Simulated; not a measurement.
A set of 12 reactions (redistribution), with CCSD(T)/CBS values in kJ/mol:

| reaction | ΔE |
| --- | --- |
| `[SiH3][SiH2][GeH2][SiH2][GeH3]` + `[SiH3][GeH2][SiH2][SiH2][GeH3]` → `[SiH3][GeH2][GeH2][SiH2][GeH3]` + `[SiH3][SiH2][SiH2][SiH2][GeH3]` | 1.0 |
| `C[O][GeH]([Cl])[O]C` + `CS[SiH](N)F` → `C[O][GeH]([NH2])[Cl]` + `CO[SiH](F)SC` | -13.6 |
| `[CH3][Ge]([NH2])([F])[F]` + `[NH2][Al]([SH])[SH]` → `[CH3][Ge]([NH2])([F])[SH]` + `[NH2][Al]([F])[SH]` | -44.2 |
| `C=C([SiH3])C[SiH3]` + `CN(C)[SiH](O)O` → `CN([SiH3])[SiH](O)O` + `C=C([SiH3])CC` | -82.9 |
| `N[SiH](O)BO` + `CC[SiH2]O` → `C[SiH](O)BO` + `NC[SiH2]O` | 100.8 |
| `C[O][InH][Cl]` + `CC[N](C)[InH2]` → `CC[N](C)[InH][Cl]` + `C[O][InH2]` | -0.6 |
| `C#CB(O)F` + `C[SiH](Cl)[NH][AlH2]` → `OB(F)[NH][AlH2]` + `C#C[SiH](C)Cl` | -23.9 |
| `C[SiH](Br)Br` + `[OH][Sn]([OH])([OH])[F]` → `C[SiH](O)Br` + `[OH][Sn]([OH])([F])[Br]` | -78.7 |
| `[CH3][Sn]([SH])([Cl])[Cl]` + `N[SiH2]CBCl` → `[CH3][Sn]([Cl])([Cl])[Cl]` + `N[SiH2]CBS` | -22.2 |
| `NCB(O)O` + `[CH3][In]([NH2])[Br]` → `NCB(N)O` + `[CH3][In]([OH])[Br]` | 5.6 |
| `[NH2][Ge][OH]` + `[OH][GeH]([OH])[F]` → `[NH2][Ge][F]` + `[OH][GeH]([OH])[OH]` | -9.2 |
| `[SiH3][SiH2][GeH2][SiH2][GeH3]` + `[SiH3][SiH2][SiH2][GeH3]` → `[SiH3][SiH2][SiH2][SiH3]` + `[GeH3][SiH2][GeH2][SiH2][GeH3]` | -0.1 |

Gas-phase electronic energies from the program, PBE0-D4/def2-TZVP geometries. CCSD(T)/CBS adds triple-zeta CCSD(T) − MP2 to the extrapolated MP2 energy (def2 sets, frozen cores). This one scheme is used for every species. DFT in def2-TZVPP. B3LYP here is the variant with VWN-RPA as its local correlation; programs differ in this. def2 core potentials past Kr. For Br, Ge, In, Sn outer-core shells are correlated without core-valence functions, which leaves a few kJ/mol of doubt a bond. Scalar relativity is left out up to krypton. Each species was taken in one conformer, which may not be the lowest.

Problem. Give the mean, mean absolute and largest difference (level minus CCSD(T)/CBS, kJ/mol) for: r2SCAN-D4, PBE0-D4, ωB97M-V, PBE0, B3LYP, HF/def2-TZVPP, CCSD/def2-TZVPP, CCSD(T)/def2-TZVPP, HF/def2-QZVPP, MP2/def2-QZVPP, SCS-MP2/def2-QZVPP, HF/CBS(def2), MP2/CBS(def2), CCSD/CBS(def2). (Estimate.)

Solution. The calculation gave: 
```csv
level,mean,mean absolute,largest
r2SCAN-D4,-0.2,2.3,5.4
PBE0-D4,0.1,2.4,8.8
ωB97M-V,0.0,1.4,3.7
PBE0,0.0,2.6,9.0
B3LYP,-0.9,2.6,-7.9
HF/def2-TZVPP,-1.6,5.1,-17.8
CCSD/def2-TZVPP,0.1,1.6,3.7
CCSD(T)/def2-TZVPP,0.4,1.2,2.9
HF/def2-QZVPP,-1.8,5.1,-18.6
MP2/def2-QZVPP,0.5,1.3,4.4
SCS-MP2/def2-QZVPP,0.1,1.1,3.3
HF/CBS(def2),-1.8,5.1,-18.7
MP2/CBS(def2),0.3,1.4,4.9
CCSD/CBS(def2),-0.4,0.8,-2.6
```

The largest T1 diagnostic in the set is 0.017, for `C[O][InH2]` (customary mark 0.02).

CCSD(T)/CBS is a level of theory with its own doubt, and the functionals carry their triple-zeta basis error, so these figures describe this set and don't rank the functionals.

Wall times of runs on species here (5 to 17 atoms): PBE0-D4/def2-TZVPP single point (47 runs), 0.85 to 12 s each on 2 to 8 threads, plus one NVIDIA H100 GPU for 10 of the runs; B97M-V/def2-TZVPP single point (33 runs), 2.5 to 17 s each on 2 to 8 threads, plus one NVIDIA H100 GPU for 5 of the runs; CCSD(T)/def2-QZVPP single point, 9.5 s on one NVIDIA H100 GPU, with 2 threads; MP2/def2-QZVPP single point (46 runs), 3.7 to 46 s each on 2 to 8 threads, plus one NVIDIA H100 GPU for 13 of the runs; PBE0-D4/def2-TZVP relaxation (47 runs), 8 s to 1.9 min each on 2 to 8 threads, plus one NVIDIA H100 GPU for 13 of the runs; PBE0-D4/def2-TZVP vibrational analysis (28 runs), 29 s to 4.7 min each on 2 to 8 threads, plus one NVIDIA H100 GPU for one of the runs. They ran on various AMD EPYC, Arm Neoverse and Intel Xeon processors (where recorded). Some hosts and some GPUs were shared, so the times are rough. The program was a development build.
